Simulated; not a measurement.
All-electron atom: Db2+ in [Rn] 5f14 6d2 7s1. Calculated with a radial shooting solver on a logarithmic mesh with Libxc functionals: non-relativistic Kohn-Sham, exchange-only PBE, spin-polarised, spherical densities, point nucleus; open shells are filled with parallel spins first (spin-orbit coupling, left out, can overturn this in heavy ions); relativity is left out, which matters for an element this heavy.

Normalised radial functions P(r) = r R(r), r in bohr:

r            6p up  6p down    6d up
0.0006583   0.0005   0.0005   0.0000
0.0007664   0.0007   0.0007   0.0000
0.0008994   0.0009   0.0009   0.0000
0.001055    0.0013   0.0013   0.0000
0.001239    0.0017   0.0018   0.0000
0.001453    0.0024   0.0024   0.0000
0.001692    0.0032   0.0032   0.0000
0.001986    0.0043   0.0043   0.0000
0.00233     0.0058   0.0059   0.0001
0.002735    0.0078   0.0079   0.0001
0.003209    0.0105   0.0106   0.0002
0.003766    0.0140   0.0142   0.0003
0.004384    0.0184   0.0186   0.0004
0.005145    0.0243   0.0246   0.0007
0.006037    0.0319   0.0323   0.0011
0.007085    0.0414   0.0420   0.0017
0.008314    0.0533   0.0541   0.0026
0.009679    0.0670   0.0680   0.0040
0.01136     0.0840   0.0852   0.0060
0.01333     0.1034   0.1049   0.0091
0.01564     0.1245   0.1263   0.0136
0.01836     0.1459   0.1480   0.0200
0.02137     0.1643   0.1667   0.0284
0.02508     0.1785   0.1811   0.0404
0.02943     0.1827   0.1854   0.0560
0.03454     0.1718   0.1743   0.0756
0.04053     0.1408   0.1428   0.0989
0.04718     0.0896   0.0909   0.1228
0.05537     0.0138   0.0140   0.1471
0.06497    -0.0772  -0.0783   0.1655
0.07625    -0.1677  -0.1702   0.1709
0.08948    -0.2344  -0.2378   0.1559
0.105      -0.2505  -0.2542   0.1139
0.1222     -0.2004  -0.2033   0.0476
0.1434     -0.0763  -0.0773  -0.0434
0.1683      0.0955   0.0970  -0.1389
0.1975      0.2600   0.2638  -0.2122
0.2318      0.3472   0.3522  -0.2339
0.2699      0.3074   0.3117  -0.1879
0.3167      0.1267   0.1283  -0.0692
0.3717     -0.1425  -0.1449   0.0945
0.4361     -0.3929  -0.3988   0.2521
0.5118     -0.5078  -0.5149   0.3458
0.5958     -0.4263  -0.4316   0.3365
0.6992     -0.1502  -0.1507   0.2140
0.8206      0.2346   0.2401   0.0027
0.9629      0.6083   0.6185  -0.2474
1.13        0.8699   0.8811  -0.4828
1.315       0.9678   0.9757  -0.6540
1.544       0.9169   0.9180  -0.7552
1.812       0.7541   0.7479  -0.7703
2.126       0.5444   0.5338  -0.7114
2.495       0.3450   0.3347  -0.6004
2.928       0.1904   0.1830  -0.4626
3.408       0.0937   0.0892  -0.3291
4           0.0374   0.0352  -0.2059
4.694       0.0122   0.0113  -0.1134
5.508       0.0032   0.0029  -0.0540
6.464       0.0006   0.0006  -0.0216
7.525       0.0001   0.0001  -0.0074
8.831       0.0000   0.0000  -0.0019
10.36       0.0000   0.0000  -0.0004

6p up: eigenvalue -49.028 eV, 4 radial nodes at r = 0.0568, 0.154, 0.343, 0.746 bohr, <r> = 1.52 bohr, 90 % of the charge inside 2.18 bohr. 6p down: eigenvalue -47.628 eV, 4 radial nodes at r = 0.0568, 0.154, 0.342, 0.746 bohr, <r> = 1.50 bohr, 90 % of the charge inside 2.16 bohr. 6d up: eigenvalue -20.667 eV, 3 radial nodes at r = 0.133, 0.340, 0.822 bohr, <r> = 2.10 bohr, 90 % of the charge inside 3.15 bohr.

Cost: the calculation behind this took 0.27 s on one thread (processor not recorded).
